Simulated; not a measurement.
Consider the cleavage of the Si–B bond: `B[SiH2]CC` + NH₃ → `CC[SiH2]N` + BH₃.

Calculated with an electronic-structure code (gas phase, PBE0-D4/def2-TZVP geometries, no zero-point term in ΔE). CBS: MP2 limit from def2 TZ/QZ plus the TZ coupled-cluster correction, frozen cores. This one scheme is used for every species. DFT in def2-TZVPP. B3LYP here is the variant with VWN-RPA as its local correlation; programs differ in this. Each species was taken in one conformer, which may not be the lowest.

```
             level  ΔE (kJ/mol)
       LDA (SPW92)        -49.9
         r2SCAN-D4        -60.3
          BHLYP-D4        -73.3
              PBE0        -54.2
             B3LYP        -64.5
SCS-MP2/def2-TZVPP        -74.8
    MP2/def2-QZVPP        -74.2
SCS-MP2/def2-QZVPP        -75.2
```

Problem. What does CCSD(T)/CBS give? (An estimate is asked.)

Solution. Computed: -64.9 kJ/mol. The listed levels differ from it by 15.0, 4.6, -8.4, 10.7, 0.4, -9.9, -9.3, -10.3 kJ/mol.

Largest T1 diagnostic among the species: 0.011.

From PBE to PBE0 (25 % exact exchange), in def2-TZVPP and without D4, ΔE moves by −7.2 kJ/mol. Leaving LDA and LC-ωPBE aside and taking each functional with its dispersion term where it has one, the values, not all of them listed here, spread over 25.6 kJ/mol, from BHLYP-D4 to PBE-D4. In def2-TZVPP, CCSD(T) changes the Hartree–Fock value by +17.1 kJ/mol (the triples alone add +1.8 kJ/mol) and MP2 changes it by +8.0 kJ/mol.

CCSD(T)/CBS has its own doubt, a few kJ/mol and more with outer-core shells, so smaller differences from it don't rank the levels.

Wall times of runs on species here (4 to 13 atoms): PBE0-D4/def2-TZVPP single point (4 runs), 0.45 to 2.7 s each; BHLYP-D4/def2-TZVPP single point (4 runs), 0.4 to 2.8 s each; PBE0-D4/def2-TZVP relaxation (4 runs), 2 to 35 s each; PBE0-D4/def2-TZVP vibrational analysis (4 runs), 3.5 s to 2.2 min each. They ran on 2 to 4 threads of various AMD EPYC and Arm Neoverse processors (where recorded). Some hosts were shared, so the times are rough. The program was a development build.
